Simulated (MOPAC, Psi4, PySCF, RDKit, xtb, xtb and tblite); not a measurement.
Two geometries of SMILES COC(=O)[SiH2]CCC, singlet, relaxed at GFN2-xTB with one dihedral held; other torsions can differ between them too.

Structure A

```
20

C     -3.1555     0.0809    -0.4703
C     -2.2368     0.5041     0.6699
C     -0.7839     0.6861     0.2019
Si     0.0356     2.2687     0.8615
C      1.8058     2.3716     0.1352
O      2.8311     2.5402     0.7471
O      1.7638     2.2508    -1.1986
C      3.0018     2.3343    -1.8964
H     -2.8155    -0.8547    -0.9103
H     -3.1692     0.8423    -1.2469
H     -4.1726    -0.0603    -0.1109
H     -2.6166     1.4391     1.0868
H     -2.2761    -0.2387     1.4677
H     -0.7710     0.7369    -0.8901
H     -0.2000    -0.1980     0.4638
H     -0.6897     3.4510     0.3809
H      0.1489     2.2891     2.3207
H      3.6722     1.5376    -1.5678
H      3.4787     3.2966    -1.7000
H      2.7691     2.2291    -2.9529
```

Structure B

```
20

C      3.2841     0.2019    -0.3805
C      2.2277     0.6337     0.6262
C      0.7921     0.6127     0.0860
Si     0.4043    -0.6731    -1.2634
C     -1.4871    -0.5914    -1.5641
O     -2.0436    -0.4640    -2.6267
O     -2.1494    -0.7259    -0.4071
C     -3.5716    -0.7200    -0.4701
H      3.1403    -0.8353    -0.6683
H      3.2359     0.8169    -1.2759
H      4.2775     0.3050     0.0516
H      2.4625     1.6367     0.9888
H      2.2881    -0.0411     1.4841
H      0.1003     0.4865     0.9207
H      0.5696     1.5969    -0.3399
H      0.6855    -2.0437    -0.8165
H      1.0457    -0.3981    -2.5496
H     -3.9241     0.2177    -0.9044
H     -3.9228    -1.5470    -1.0903
H     -3.9269    -0.8282     0.5514
```

**Question.** Which is lower in energy at the level PBE0-D3(BJ)/def2-SVP // GFN2-xTB run with Psi4, and by how much?

**Answer.** B is lower, by 1.98 kJ/mol (dihedral C1–C2–C3–Si4: 135° in A, 30° in B).

E(B) − E(A) in kJ/mol at the other levels, on the same two geometries: GFN2-xTB (xtb and tblite) -1.91; MMFF94 // GFN2-xTB (RDKit) 14.68; PBE0/def2-SVP // GFN2-xTB (Psi4) -0.49; PBE/def2-SVP // GFN2-xTB (Psi4) -0.25; PBE-D3(BJ)/def2-SVP // GFN2-xTB (Psi4) -1.87; UFF // GFN2-xTB (RDKit) 9.53; PM3, restricted, heats of formation // GFN2-xTB (MOPAC) 4.23; PM7, restricted, heats of formation // GFN2-xTB (MOPAC) 11.48; GFN1-xTB // GFN2-xTB (xtb) -4.71; restricted B3LYP/6-31G*, spherical d, density fitting // GFN2-xTB (PySCF) 1.86; restricted MP2 (frozen core)/6-31G*, spherical d // GFN2-xTB (PySCF) 0.19.
